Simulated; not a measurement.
The gradient vanishes at this geometry of Al(OEt)3 (point group C3h).

```xyz
25

Al    -0.0010     0.0000     0.0003
O      0.4281    -0.4066     1.5973
C      0.5297    -1.5050     2.4674
C      0.1547    -2.8472     1.8470
H      1.5749    -1.5571     2.8564
H     -0.1162    -1.3166     3.3583
H      0.8055    -3.0848     0.9806
H      0.2591    -3.6632     2.5918
H     -0.8933    -2.8428     1.4834
O     -0.5151    -1.2133    -1.0785
C     -0.9482    -1.4025    -2.4016
C     -1.0162    -0.1292    -3.2389
H     -0.2686    -2.1356    -2.8988
H     -1.9542    -1.8863    -2.3826
H     -0.0220     0.3576    -3.3110
H     -1.3649    -0.3577    -4.2673
H     -1.7150     0.6079    -2.7926
O      0.0839     1.6199    -0.5180
C      0.4154     2.9079    -0.0651
C      0.8649     2.9761     1.3911
H      1.2198     3.3211    -0.7198
H     -0.4672     3.5761    -0.2108
H      1.7658     2.3520     1.5628
H      1.1085     4.0209     1.6749
H      0.0715     2.6084     2.0737
```
Charge 0, spin multiplicity 1.

Problem. A frequency calculation with PBE/def2-SVP, restricted follows. What does it show?

Solution. Saddle of order 3, 49i, 49i, 42i cm⁻¹. Harmonic wavenumbers (cm⁻¹): 49i, 49i, 42i, 44, 64, 64, 68, 69, 108, 201, 201, 251 (the lowest ones). The lowest imaginary mode moves mainly H9, H7, H6, H5, H15. Stepping along it and relaxing lowers the energy by 2.14 kcal/mol: the bonds are kept (that point against this one: sorted bond angles differing by up to 8°; Al–O–C–C torsions 55/57° against 0/1°), and the point group is then C1 (minimum).
